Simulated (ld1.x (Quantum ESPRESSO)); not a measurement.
Building the ultrasoft potential for Ge (Z = 32) (LDA (PZ), fully relativistic).

```json
{
 "Element": "Ge (Z = 32)",
 "Generator": "ld1.x (Quantum ESPRESSO) 7.5",
 "Type": "ultrasoft",
 "Functional": "LDA (PZ)",
 "Relativity": "fully relativistic",
 "Frozen core": "[Ar] 3d10",
 "Valence charge": "4",
 "Reference configuration": "4s2 4p2",
 "Partial waves": "4s (bound): rcut 1.15, rcutus 1.35 bohr; 4s channel at -0.55 Ry: rcut 1.15, rcutus 1.35 bohr; 4p (bound): rcut 1.85, rcutus 2.10 bohr; 4p channel at 2.65 Ry: rcut 1.85, rcutus 2.10 bohr; 4d channel at -0.05 Ry: rcut 1.70, rcutus 1.85 bohr",
 "Local potential": "all-electron potential smoothed inside 1.35 bohr (lloc = -1)",
 "Core correction": "Bessel-smoothed model core, default radius (core density twice the valence density)",
 "Augmentation charge": "built from norm-conserving waves at rcut, not smoothed further"
}
```

Open shells are filled in proportion to 2j + 1 (rel_dist='average').

**Question.** Is a potential produced?

**Answer.** No. ld1.x (Quantum ESPRESSO) 7.5 stopped with "run_pseudo: Errors in PS-KS equation": the pseudo-atom solver did not find the valence states with the expected number of nodes, which is the usual sign of a ghost state. Before that it printed "Warning: n=1, l=0 expected 0 nodes, found 1".

The calculation behind this lasted 1.1 s of wall time on one thread (processor not recorded).
